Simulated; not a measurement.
The numbers below are computed, except where a source is named.
Ni4+, configuration [Ne] 3s1 3p6 3d6 4p1 (not the ground configuration).

Level of theory: scalar-relativistic Kohn-Sham, PBEsol, spin-polarised, spherical densities, finite nucleus; open shells are filled with parallel spins first; Fermi nuclear charge, rms radius 3.7757 fm (a radial shooting solver on a logarithmic mesh with Libxc functionals).

Energy parts (hartree):
part                       energy
total                 -1509.99509
kinetic                1530.97217
electron-nucleus      -3561.42784
Hartree                 580.14394
exchange-correlation    -59.68337

Orbitals (lengths in bohr, moments of r in powers of bohr):
| orbital | occ. | eigenvalue (hartree) | <r> | <r^2> |
|---|---|---|---|---|
| 1s up | 1 | -304.4787 | 0.05412 | 0.003940 |
| 1s down | 1 | -304.4492 | 0.05412 | 0.003940 |
| 2s up | 1 | -39.02017 | 0.2452 | 0.07098 |
| 2s down | 1 | -38.88660 | 0.2448 | 0.07069 |
| 2p up | 3 | -33.98947 | 0.2155 | 0.05703 |
| 2p down | 3 | -33.88111 | 0.2150 | 0.05674 |
| 3s up | 1 | -6.89154 | 0.7192 | 0.5942 |
| 3s down | 0 | -6.60799 | 0.7240 | 0.6026 |
| 3p up | 3 | -5.40933 | 0.7426 | 0.6443 |
| 3p down | 3 | -5.13229 | 0.7496 | 0.6574 |
| 3d up | 5 | -3.02082 | 0.7934 | 0.7720 |
| 3d down | 1 | -2.75282 | 0.8127 | 0.8149 |
| 4s up | 0 | -1.90788 | 1.875 | 3.955 |
| 4s down | 0 | -1.77837 | 1.904 | 4.074 |
| 4p up | 1 | -1.54390 | 2.081 | 4.889 |
| 4p down | 0 | -1.42223 | 2.118 | 5.067 |
| 4d up | 0 | -1.02131 | 2.610 | 7.767 |

The highest occupied level is 4p up at -42.012 eV. The configuration is held as typed, so some empty levels lie below it. The density falls to 0.001 e/bohr^3 at r = 3.25 bohr. The electron density at the nucleus is 1.962e+04 e/bohr^3 (large components only). Spin moment in Bohr magnetons: 6.

The calculation behind this took 0.19 s (wall time) on one thread (processor not recorded).
